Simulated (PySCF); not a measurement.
# C₆ coefficients of unlike pairs at UHF

Calculated with PySCF 2.14 from the dipole response of each species, C₆(A,B) = (3/π) ∫ α_A(iu) α_B(iu) du, in atomic units, from isotropic polarisabilities. For ions this is the dispersion term alone; charge-induced terms of lower order in 1/R come first.

```tsv
species	configuration	basis	relativity	α (bohr³)	C₆ (like pair)
Re(2+)	[Xe] 4f14 5d5 (6S)	aug-cc-pwCVTZ-PP with ECP60MDF (8s8p7d4f3g)	core potential	11.07	67.66
At	[Xe] 4f14 5d10 6s2 6p5 (2P)	aug-cc-pVQZ-PP with one added diffuse shell each of s, p, d, f, g type with ECP60MDF (8s8p6d4f3g)	core potential	38.36	467.7
P(3+)	[Ne] 3s2 (1S)	aug-cc-pV(Q+d)Z with one added diffuse shell each of s, p, d, f, g type (8s7p6d4f3g)	none	7.161	18.73
B+	[He] 2s2 (1S)	dyall-av3z (15s9p3d2f)	spin-free X2C	11.37	31.65
```

Question: Estimate C₆ for B+ with At.

Answer: The integral gives 120.2. The combination rule 2 C_A C_B / (C_A α_B/α_A + C_B α_A/α_B) gives 120.6 and the geometric mean 121.7.

No spin-orbit coupling is included.

The other pairs:

```
         pair     C₆
   B+, Re(2+)  42.17
P(3+), Re(2+)  34.41
   At, Re(2+)  171.4
    B+, P(3+)  23.91
    P(3+), At  93.46
```
